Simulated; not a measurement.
Results of a calculation; reference values are marked as such.
Kinetic energies: the exact non-interacting value of the Kohn-Sham orbitals and orbital-free approximations, as 100 (|E| - |E exact|)/|E exact|, negative where the magnitude is too small. Species: Ba+ [Xe] 6s1; Ca+ [Ar] 4s1. Level of theory: non-relativistic Kohn-Sham, exchange-only LDA, spin-polarised, spherical densities, point nucleus (a radial shooting solver on a logarithmic mesh with Libxc functionals). Every spin shell is full or empty, so the densities are truly spherical. Functionals are evaluated on that one density, not self-consistently.

| functional | Ba+ | Ca+ |
|---|---|---|
| exact (hartree) | 7874.58 | 673.972 |
| Thomas-Fermi | -5.16 | -6.96 |
| von Weizsacker | -59.98 | -43.40 |
| TF + vW | +34.86 | +49.64 |
| TF + vW/9 | -0.71 | -0.67 |
| LC94 | +0.03 | +0.07 |
| APBEK | +0.08 | +0.18 |
| revAPBEK | +0.24 | +0.49 |
| Thakkar | -0.65 | -0.22 |
| Pearson | -0.92 | -1.42 |
| LKT | +18.32 | +27.87 |
| PG1 | +14.35 | +22.37 |
| DePristo-Kress | -0.15 | 0.00 |
| Ernzerhof | -0.45 | -0.14 |

Of two timed runs behind this, the shorter took 0.15 s of wall time and the longer 0.24 s, on one thread (processor not recorded).
